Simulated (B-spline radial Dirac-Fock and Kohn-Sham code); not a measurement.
Photoelectron lines of Bi⁵⁺ at 2450 eV

System: the Bi⁵⁺ ion in the configuration 1s2 2s2 2p6 3s2 3p6 3d10 4s2 4p6 4d10 4f14 5s2 5p6 5d10.

These are calculated numbers from a radial B-spline solver; the model is independent-particle photoionisation in a Dirac-Hartree-Slater potential with a Latter tail, all multipoles, thresholds from Dirac-Fock ΔSCF. The asymmetry parameter β is from the dipole term alone. Kinetic energies are from the vacuum level.

The last column is dσ/dΩ = σ/(4π) · [1 + β P₂(cos θ)] at θ = 90° from the polarisation vector of linearly polarised light.

```
  subshell  electrons  binding (eV)  kinetic (eV)  σ (kb)     β  dσ/dΩ (kb/sr)
   N1 (4s)          2        1011.4        1438.6    14.3  1.84         0.0891
N2 (4p1/2)          2         878.6        1571.4    17.2  1.59          0.284
N3 (4p3/2)          4         749.8        1700.2    42.8  1.56          0.748
N4 (4d3/2)          4         533.7        1916.3    51.4  1.29           1.45
N5 (4d5/2)          6         509.7        1940.3       ?     ?              ?
N6 (4f5/2)          6         226.8        2223.2    30.7  1.07           1.14
N7 (4f7/2)          8         221.5        2228.5    38.6  1.05           1.46
   O1 (5s)          2         232.5        2217.5    3.53  1.86         0.0192
O2 (5p1/2)          2         184.9        2265.1    3.79  1.69         0.0464
O3 (5p3/2)          4         160.2        2289.8    8.59  1.66          0.117
O4 (5d3/2)          4         89.92        2360.1    6.99  1.38          0.172
O5 (5d5/2)          6         86.79        2363.2    9.72  1.40          0.233
```

**Question.** What are σ and β for N5 (4d5/2)?

**Answer.** σ = 72.7 kb, the largest of all subshells and 24 % of the total, and β = 1.33, which gives dσ/dΩ = 1.93 kb/sr.
